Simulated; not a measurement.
The meitnerium anion Mt- inside a hard spherical wall (all orbitals vanish at R), configuration held at [Rn] 5f14 6d8 7s2 and not refilled when levels cross. All-electron calculation, scalar-relativistic Kohn-Sham, LDA (Slater exchange, Perdew-Wang correlation), spin-polarised, spherical densities, point nucleus; open shells are filled with parallel spins first (spin-orbit coupling, left out, can overturn this in heavy ions). Program: a radial shooting solver on a logarithmic mesh with Libxc functionals. Eigenvalues in eV for spin up, with the zero of energy where the potential of the charges vanishes at infinity; a dash marks a level that is unbound or too diffuse for the functional's potential to be trusted. A positive occupied level is held by the wall or, in an anion where self-interaction has pushed it up, behind a barrier. The pressure on the wall is -dE/dV.

R (bohr) = 15: E (hartree) -43681.2787; kinetic (hartree) 57310.012; e(6p) -43.042; e(5f) -41.875; e(7s) -1.803; e(6d) 1.101; e(7p, empty) 3.093; e(7d, empty) 4.073; pressure (GPa) 0.000689
R (bohr) = 12: E (hartree) -43681.2782; kinetic (hartree) 57310.012; e(6p) -42.967; e(5f) -41.800; e(7s) -1.745; e(6d) 1.168; e(7p, empty) 3.577; e(7d, empty) 5.414; pressure (GPa) 0.00536
R (bohr) = 10: E (hartree) -43681.2767; kinetic (hartree) 57310.019; e(6p) -42.829; e(5f) -41.661; e(7s) -1.642; e(6d) 1.291; e(7p, empty) 4.065; e(7d, empty) 6.937; pressure (GPa) 0.0337
R (bohr) = 8: E (hartree) -43681.2688; kinetic (hartree) 57310.067; e(6p) -42.401; e(5f) -41.227; e(7s) -1.318; e(6d) 1.670; e(7p, empty) 5.032; e(7d, empty) 9.765; pressure (GPa) 0.320
R (bohr) = 7: E (hartree) -43681.2536; kinetic (hartree) 57310.159; e(6p) -41.852; e(5f) -40.665; e(7s) -0.891; e(6d) 2.153; e(7p, empty) 6.017; e(7d, empty) 12.331; pressure (GPa) 1.17
R (bohr) = 4: E (hartree) -43680.4874; kinetic (hartree) 57313.782; e(6p) -32.528; e(5f) -30.622; e(7s) 8.387; e(6d) 10.762; e(7p, empty) 22.091; e(7d, empty) 43.041; pressure (GPa) 158
R (bohr) = 3: E (hartree) -43677.7373; kinetic (hartree) 57325.148; e(6p) -18.754; e(5f) -14.779; e(7s) 29.553; e(6d) 26.097; e(7p, empty) 55.290; e(7d, empty) 92.602; pressure (GPa) 1540
R (bohr) = 2.5: E (hartree) -43672.5602; kinetic (hartree) 57346.063; e(6p) -3.189; e(5f) 3.014; e(7s) 61.468; e(6d) 45.986; e(7p, empty) 101.57; e(7d, empty) 153.66; pressure (GPa) 6370

Time and hardware: 8 timed runs behind this took 0.38 to 0.5 s of wall time each (median 0.43 s), on one thread (processor not recorded).
